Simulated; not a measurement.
## Which is lower?

The two ends of one reaction step of CH$_{4}$BFOS, singlet (PBE0-D4/def2-TZVP).

A:

```xyz
9
angstrom
B -1.2704 0.7463 0.0875
O -0.1452 -0.1567 -0.5586
C 0.9500 -0.7086 0.2071
S -1.6609 2.0974 -0.8354
H 0.1238 0.4117 -1.3051
F -1.5874 0.1516 1.2303
H 1.5858 0.0959 0.5772
H 1.5050 -1.3875 -0.4365
H 0.4995 -1.2498 1.0336
```

B:

B1  (-0.926, 0.477, -0.014)
O2  (0.312, 0.083, -0.358)
C3  (1.069, -0.825, 0.425)
S4  (-1.866, 1.640, -1.039)
H5  (-0.900, 1.769, -1.961)
F6  (-1.518, 0.031, 1.096)
H7  (1.997, -0.335, 0.724)
H8  (1.308, -1.696, -0.187)
H9  (0.525, -1.145, 1.315)
(Å)

Program: an electronic-structure code. Basis: def2-TZVPP. Cores are frozen in the correlated methods. B3LYP uses VWN-RPA correlation.

Which structure is lower at CCSD(T), and by how much? (Judge from chemistry; the value comes from the calculation.)

By the calculation: B, by 38.19 kcal/mol (electronic energy, against the other). By their contacts, A is CH₄BFOS ([CH3][OH][B]([F])[S]) and B is CH₄BFOS ([CH3][O][B]([F])[SH]).

All methods give the same order:

```tsv
method	E(B) − E(A) (kcal/mol)
SPW92	-35.75
PBE-D4	-36.49
BLYP-D4	-37.27
r2SCAN-D4	-37.56
B97M-V	-37.98
PBE0-D4	-38.07
B3LYP-D4	-38.60
r2SCAN0-D4	-38.52
BHLYP-D4	-40.41
CAM-B3LYP-D4	-39.74
wB97X-V	-39.68
wB97M-V	-38.16
B2PLYP	-38.34
PBE-QIDH	-38.53
RPA on PBE	-38.83
HF	-42.79
MP2	-37.10
CCSD	-39.38
CCSD(T)	-38.19
```

No T1 diagnostic of these runs exceeds 0.014.

Labels in which every atom is bracketed show which atoms are joined, not bond orders.

For scale, one of the runs: CCSD(T)/def2-TZVPP, 222 basis functions, launched by `dft run in.yaml --threads 4 --pin off --events-out ev --progress --plain --max-ram 9574MiB`. The run took 100 s on 4 CPU threads of an Arm Neoverse V1 (shared host), with 3.6 GiB of host memory at its peak.
